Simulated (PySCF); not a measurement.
C3H12GaN, charge -1, doublet, at the geometry of the source list (a state made from the parent by changing its charge; the spin is typed, not shown lowest) (in this run its highest filled SCF level lies above zero, so its values depend strongly on the basis, on diffuse functions most of all). Base run: PBE0/3-21G (PySCF).

Geometry (Å):
```xyz
17

Ga    -0.2829     0.1353     0.2325
C      0.0557     2.1229    -0.0877
H      0.9100     2.3042    -0.7456
H      0.2598     2.6503     0.8483
H     -0.8072     2.6149    -0.5450
C      0.4049    -0.7047     1.9604
H      0.9214     0.0246     2.5936
H      1.1009    -1.5305     1.7849
H     -0.4188    -1.1105     2.5562
C     -1.8507    -0.7565    -0.7235
H     -2.6078    -0.0244    -1.0183
H     -2.3523    -1.4881    -0.0835
H     -1.5499    -1.2834    -1.6330
N      1.3613    -0.6468    -1.1251
H      1.4694    -1.6514    -1.0116
H      2.2480    -0.2008    -0.9040
H      1.1383    -0.4551    -2.0985
```
Charge -1, spin multiplicity 2.
Orbitals are unrestricted.
All else is at PySCF's defaults.
Base energy -2090.21981 Eh.

The base run was repeated with changes; each row names its change, and settings that it needs were set with it.

```tsv
change	ΔE vs base (mEh)	SCF cycles	<S^2>	outcome
base	0.000	14	0.752	converged
diis_space = 20	0.000	13	0.752	converged
DIIS = EDIIS	-	50	-	not converged
solver = newton	0.000	-	0.752	converged
init_guess = sap	0.000	13	0.752	converged
init_guess = 1e	0.000	19	0.752	converged
init_guess = vsap	0.000	13	0.752	converged
diis_space = 4	0.000	14	0.752	converged
conv_tol = 1e-12	0.000	18	0.752	converged
conv_tol = 1e-6	0.000	10	0.752	converged
diis = off; damp = 0.3 (with mf.diis_start_cycle = 200; with mf.max_cycle = 150)	0.000	75	0.752	converged
level_shift = 0.5 (with mf.max_cycle = 100)	-	100	-	not converged
diis = off; damp = 0.6 (with mf.diis_start_cycle = 200; with mf.max_cycle = 150)	0.000	33	0.752	converged
```

Open shells are given as the SCF converged; they aren't shown to be the lowest states, and a large step between rows can be another state.
